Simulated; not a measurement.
Basis sets compared for C₅H₂₇O₂₀Sn₁₂²⁺ (started as a model of: [(RSn)12O14(OH)6]2+, R = Me/H). The state is a doublet with charge 2. Geometry PBE-D4/def2-SVP. The program on 11 threads of AMD EPYC 7R13 on a shared host and a whole NVIDIA H100 80GB HBM3; times are rough, and most runs start from earlier orbitals.

```xyz
64

Sn   -1.180    1.112    3.439
Sn   -2.958   -1.470    2.100
Sn   -2.726    1.498    0.429
Sn   -0.832   -3.684    0.742
Sn   -0.450    1.214   -2.025
Sn    2.123    0.574    2.963
Sn    1.046    2.583    0.573
Sn    0.659   -2.350    3.351
Sn   -1.933   -1.709   -1.659
Sn    1.359   -2.235   -2.126
Sn    3.160    0.344   -0.796
Sn    2.919   -2.625    0.875
O    -1.628    0.109    1.609
O     0.588    1.979    2.530
O     0.403   -0.343    3.846
O    -1.252   -2.696    2.592
O    -2.473   -2.418    0.240
O    -0.856    2.317   -0.244
O    -2.263    0.319   -1.311
O     1.062   -3.456    1.579
O    -0.371   -3.100   -1.196
O     1.465    1.581   -1.272
O    -0.187   -0.802   -2.508
O     2.675    1.278    1.087
O     2.459   -1.457    2.626
O     1.813   -1.238   -0.300
O    -2.778   -0.326    3.940
O    -2.413    2.564    2.331
O    -4.170    0.018    1.124
O     2.894   -0.807   -2.619
O     2.605   -3.609   -1.017
O     4.355   -1.170    0.209
C    -4.110    2.898   -0.432
C    -0.796    2.369   -3.791
C     1.640    4.636    0.531
C    -3.260   -2.483   -3.145
C     4.763    1.618   -1.443
H    -2.952   -0.692    4.831
H    -3.158    3.013    2.778
H    -5.099   -0.092    0.847
H     3.197   -0.573   -3.517
H     3.102   -4.371   -1.372
H     5.276   -1.089    0.521
H    -4.213   -2.517    2.634
H    -3.573    3.850   -0.594
H    -4.462    2.482   -1.394
H    -4.961    3.048    0.257
H    -1.295   -5.329    0.787
H    -0.001    3.132   -3.872
H    -0.770    1.687   -4.661
H    -1.789    2.849   -3.707
H     3.205    1.146    4.160
H     2.488    4.767    1.227
H     1.938    4.891   -0.503
H     0.777    5.250    0.849
H     0.920   -3.293    4.755
H    -3.452   -1.694   -3.894
H    -2.773   -3.358   -3.615
H    -4.198   -2.787   -2.646
H     1.349   -3.090   -3.618
H     5.217    2.086   -0.549
H     5.513    1.009   -1.984
H     4.342    2.394   -2.109
H     4.018   -3.754    1.561
```

In the def2 sets Sn takes a core potential; there is no spin–orbit coupling. Single mean-field runs in def2-SVP, def2-TZVP are fitted with def2-universal-jkfit.

| level | functions | energy (Eh) | HOMO (eV) | LUMO (eV) | wall time |
| --- | --- | --- | --- | --- | --- |
| PBE-D4/def2-SVP | 797 | -4280.2443 | -10.11 | -9.41 | 8.5 s |
| PBE0-D4/def2-SVP | 797 | -4280.3171 | -11.26 | -8.63 | 12 s |

**Question.** Estimate the rows for PBE-D4/def2-TZVP, PBE0-D4/def2-TZVP (with forces).

**Answer.** 
```
                          level  functions  energy (Eh)  HOMO (eV)  LUMO (eV)  wall time
               PBE-D4/def2-TZVP       1537   -4282.4200     -10.20      -9.50       15 s
PBE0-D4/def2-TZVP (with forces)       1537   -4282.4693     -11.30      -8.69       33 s
```
